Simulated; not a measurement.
Values are calculated unless marked as measured or tabulated.
Species: Rn V. Configuration: [Xe] 4f14 5d10 6s1.5 6p2 7s0.5 (fractional occupations, a model configuration).

Code: a radial shooting solver on a logarithmic mesh with Libxc functionals. Model: scalar-relativistic Kohn-Sham, LDA (Slater exchange, Perdew-Zunger correlation), spin-polarised, spherical densities, point nucleus; open shells are filled with parallel spins first (spin-orbit coupling, left out, can overturn this in heavy ions).

Energy parts (hartree):
part                       energy
total                 -23539.9786
kinetic                27010.0566
electron-nucleus      -58951.8254
Hartree                 8807.6423
exchange-correlation    -405.8522

Orbitals (lengths in bohr, moments of r in powers of bohr; r(max) is where P^2 peaks; r(90%) holds 90 % of the orbital's charge):
| orbital | occ. | eigenvalue (hartree) | <r> | r(90%) | r(max) |
|---|---|---|---|---|---|
| 1s up | 1 | -3624.406 | 0.01504 | 0.0277 | 0.009123 |
| 1s down | 1 | -3624.402 | 0.01504 | 0.0277 | 0.009123 |
| 2s up | 1 | -661.4571 | 0.06325 | 0.0985 | 0.05342 |
| 2s down | 1 | -661.4551 | 0.06325 | 0.0985 | 0.05342 |
| 2p up | 3 | -561.1320 | 0.05801 | 0.0948 | 0.04491 |
| 2p down | 3 | -561.1295 | 0.05801 | 0.0948 | 0.04491 |
| 3s up | 1 | -163.5196 | 0.1632 | 0.240 | 0.1508 |
| 3s down | 1 | -163.5173 | 0.1632 | 0.240 | 0.1508 |
| 3p up | 3 | -135.1676 | 0.1660 | 0.248 | 0.1520 |
| 3p down | 3 | -135.1651 | 0.1660 | 0.248 | 0.1520 |
| 3d up | 5 | -108.0230 | 0.1506 | 0.233 | 0.1239 |
| 3d down | 5 | -108.0207 | 0.1506 | 0.233 | 0.1239 |
| 4s up | 1 | -40.27191 | 0.3568 | 0.511 | 0.3375 |
| 4s down | 1 | -40.26835 | 0.3568 | 0.511 | 0.3375 |
| 4p up | 3 | -30.99064 | 0.3819 | 0.552 | 0.3578 |
| 4p down | 3 | -30.98678 | 0.3819 | 0.552 | 0.3578 |
| 4d up | 5 | -20.81080 | 0.3989 | 0.592 | 0.3623 |
| 4d down | 5 | -20.80657 | 0.3989 | 0.592 | 0.3623 |
| 4f up | 7 | -9.70731 | 0.4071 | 0.639 | 0.3202 |
| 4f down | 7 | -9.70281 | 0.4070 | 0.639 | 0.3202 |
| 5s up | 1 | -9.13730 | 0.7674 | 1.09 | 0.7185 |
| 5s down | 1 | -9.12801 | 0.7672 | 1.09 | 0.7186 |
| 5p up | 3 | -6.41351 | 0.8690 | 1.24 | 0.7996 |
| 5p down | 3 | -6.40217 | 0.8678 | 1.24 | 0.7996 |
| 5d up | 5 | -3.40581 | 1.066 | 1.57 | 0.9335 |
| 5d down | 5 | -3.38394 | 1.059 | 1.56 | 0.9320 |
| 6s up | 1 | -2.40202 | 1.731 | 2.45 | 1.596 |
| 6s down | 0.5 | -2.33058 | 1.720 | 2.43 | 1.585 |
| 6p up | 2 | -1.75774 | 2.060 | 2.92 | 1.888 |
| 6p down | 0 | -1.67736 | 2.059 | 2.93 | 1.877 |
| 6d up | 0 | -1.07193 | 2.763 | 3.95 | 2.522 |
| 6d down | 0 | -1.00037 | 2.820 | 4.05 | 2.546 |
| 7s up | 0.5 | -1.00810 | 3.451 | 4.80 | 3.350 |
| 7s down | 0 | -0.95696 | 3.525 | 4.91 | 3.391 |
| 7p up | 0 | -0.79797 | 4.033 | 5.61 | 3.956 |
| 7p down | 0 | -0.75860 | 4.149 | 5.78 | 4.039 |

The highest occupied level is 7s up at -27.432 eV. The configuration is held as typed, so some empty levels lie below it. Spin moment in Bohr magnetons: 3.

Run time: the run behind this took 0.31 s of wall time on one thread (processor not recorded).
